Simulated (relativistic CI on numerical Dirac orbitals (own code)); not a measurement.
Hyperfine structure of Th³⁺, mass number 229

Method of calculation: Dirac-Coulomb-Breit CI, orbitals from a KLI potential per configuration, model QED (radiative potential, 1s self-energy scaled to tabulated hydrogen-like ionisation energies), valence Slater integrals scaled by 0.85, P86 correlation energy added to each configuration (own radial code, finite nucleus).

Configuration list (outside the closed core [Xe] 4f14 5d10 6s2): 5f6p⁶, 6p⁶6d, 6p⁶7s, 6p⁶7p, 6p⁶5g, 6p⁶8s, 6p⁶7d, 5f6p⁵6d, 6p⁶6f, 6p⁶8p, 6p⁶9s, 6p⁶8d, 6p⁶7f, 6p⁶9p. Double excitations out of closed p, d and f shells are left out; levels of such configurations are missing from the list, as are those of other unlisted configurations, and high levels can miss mixing partners.

Nuclear spin I = 5/2, μ = 0.46 μN, Q = 3.11 b (tables of Stone and Pyykkö). The electronic factors are computed for point nuclear moments, without core polarisation; leaving it out makes A of s and p electrons in near-neutral atoms 20 to 40 % too small, and it can dominate for d and f shells.

```
       Level   E (eV)  A (MHz)  B (MHz)
5f6p⁶ ²F°5/2   0.0000    102.7     1830
 6p⁶6d ²D3/2   0.4145      176     2020
5f6p⁶ ²F°7/2   0.4742    53.27     1960
 6p⁶6d ²D5/2   0.9591     63.6     2170
 6p⁶7s ²S1/2   2.6005     6998         
6p⁶7p ²P°1/2   7.2204     1767         
6p⁶7p ²P°3/2   8.6414    129.8     4710
 6p⁶7d ²D3/2  14.2067    41.29      445
```

Levels with J = 0, under 50 % of one LS term, or S terms without an open s electron are left out. Small factors come from cancelling terms and can be off by tens of per cent or more.

For a near-neutral ion this model can misplace configurations by up to about 10,000 cm⁻¹ (more where the count of f electrons changes) and terms by 10 to 25 % of their spread. Rates follow the energies as ν³ (E1, M1) or ν⁵ (E2), so they and the lifetimes can be off by large factors. The fine structure of a lone outer electron comes out too small, for d and f at times inverted, and misplaced configurations move strength between like terms. 20 of the 22 excited levels that our extract of the measured tables holds in this range could be paired (the sources list more); they are missed by 4059 cm⁻¹ on average and 6751 at most, and levels without a partner can miss by more.

(1) Give the hyperfine levels of 5f6p⁶ ²F°5/2 relative to its centre of gravity.

## Answers

(1) With K = F(F + 1) − I(I + 1) − J(J + 1), E = AK/2 + B[¾K(K + 1) − I(I + 1)J(J + 1)]/[2I(2I − 1)J(2J − 1)]: F = 0: 382.7, F = 1: 46.15, F = 2: -462.2, F = 3: -812.9, F = 4: -512.1, F = 5: 1099 MHz.

LS names give the leading component of a level, which can be under half, so a name can repeat, a term be missing and a line seem to break the LS rules.

The calculation behind this needed 3 s of wall time on one thread of Intel Xeon Platinum 8259CL (Skylake/Cascade Lake). The host was shared, so the time is rough.
